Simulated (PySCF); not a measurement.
## CH8NPSi2

The system: CH8NPSi2, a carbene (divalent C1, bonded to 1 N + 1 P); neutral, triplet. The structure, one conformer, was relaxed in the gas phase by PBE0-D3(BJ)/def2-SVP. No frequency run checks that it is a minimum.

This triplet is an excited state: in a carbene with lone-pair donors on the centre (N, P) the singlet is known to lie well below it (the gap isn't computed here), so the molecule in its ground state shows no EPR spectrum.

SMILES: [SiH3]N[C]P[SiH3]

Coordinates in Å:
```
C1     -0.137   -1.275    0.515
N2     -1.393   -0.952    0.111
Si3    -2.145    0.579    0.549
P4      1.336   -1.560   -0.451
Si5     2.093    0.578   -0.681
H6     -1.966   -1.692   -0.298
H7     -3.493    0.574   -0.092
H8     -1.315    1.707    0.036
H9     -2.286    0.724    2.028
H10     2.209   -1.910    0.621
H11     3.457    0.569   -1.298
H12     2.139    1.313    0.619
H13     1.146    1.273   -1.603
```

EPR values by unrestricted B3LYP, IGLO-III on C N P Si, pcH-1 on H.

Predict g and the largest hyperfine couplings. Where does the spin sit?

g = 2.0013, 2.0021, 2.0027. The zero-field splitting dominates the spectrum: D = 0.42 cm⁻¹, |E| = 0.032 cm⁻¹ (spin-spin and spin-orbit parts, DFT, rough). The spin sits on C1 (76 %, bonded to 1 N + 1 P) by Mulliken populations.
```csv
atom,isotope,isotropic (MHz),"dipolar, principal values (MHz)"
C1,13C,213.1,"-62.0, 14.1, 47.9"
P4,31P,63.3,"-43.0, -32.2, 75.3"
Si5,29Si,-73.5,"-11.8, 5.5, 6.3"
H6,1H,64.3,"-7.1, -4.6, 11.6"
Si3,29Si,-29.6,"-3.1, 1.0, 2.1"
H10,1H,19.2,"-3.8, -2.3, 6.2"
```

How do the isotropic couplings move with BHandHLYP?

C1 213.1 to 242.2 MHz, P4 63.3 to 37.2 MHz, Si5 -73.5 to -69.5 MHz, H6 64.3 to 64.0 MHz.

The 2 runs behind this took 3.6 min in all, one thread each of Arm Neoverse V1 on a shared host, launched as `OMP_NUM_THREADS=1 python cluster_run.py task.json out`.
